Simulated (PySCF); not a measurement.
Geometry:
| atom | x (Å) | y (Å) | z (Å) |
| --- | --- | --- | --- |
| In1 | 0.656 | 0.721 | -1.817 |
| S2 | 0.387 | 0.617 | 0.799 |
| C3 | 0.874 | -1.106 | 1.041 |
| C4 | -1.418 | 0.509 | 0.826 |
| H5 | 0.369 | -1.744 | 0.302 |
| H6 | 0.638 | -1.412 | 2.068 |
| H7 | 1.960 | -1.145 | 0.880 |
| H8 | -1.757 | -0.251 | 0.108 |
| H9 | -1.755 | 0.279 | 1.846 |
| H10 | -1.789 | 1.497 | 0.521 |
| Cl11 | 2.972 | 0.530 | -2.098 |
| Cl12 | -0.524 | 2.705 | -2.215 |
| Cl13 | -0.583 | -1.252 | -2.237 |

Geometry: PBE0-D3(BJ)/def2-SVP; GIAO absolute shieldings from PySCF, gas phase, scalar relativity only through the core potential, averaged over equivalent atoms.

At PBE0/pcSseg-1 (def2-TZVP on In) (210 basis functions, 45 s wall time on 1 thread of an Intel Xeon Platinum 8375C, shared host):
```csv
atoms,σ (ppm)
S2,574.0
C3/C4,163.1
H5/H6/H7/H8/H9/H10,28.81
Cl11/Cl12/Cl13,968.8
```

Q: What do these become at wB97X-D/pcSseg-1 (def2-TZVP on In)?

A: 
```tsv
atoms	σ at wB97X-D/pcSseg-1 (def2-TZVP on In)	change
S2	579.1	+5.1
C3/C4	163.4	+0.3
H5/H6/H7/H8/H9/H10	28.93	+0.12
Cl11/Cl12/Cl13	985.8	+17.0
```

The largest change is at Cl11/Cl12/Cl13 (chlorine bonded to In). Cost: 210 basis functions, 46 s wall time on 1 thread of an Intel Xeon Platinum 8375C, shared host.

In is described by an effective core potential, so it has no shielding of its own here; spin–orbit effects on the atoms bonded to it, which can be large, are absent, and the values of these neighbours are rough. The averaged Cl atoms aren't alike in the static structure (σ from 959 to 987 ppm); the average presumes fast exchange among these sites.
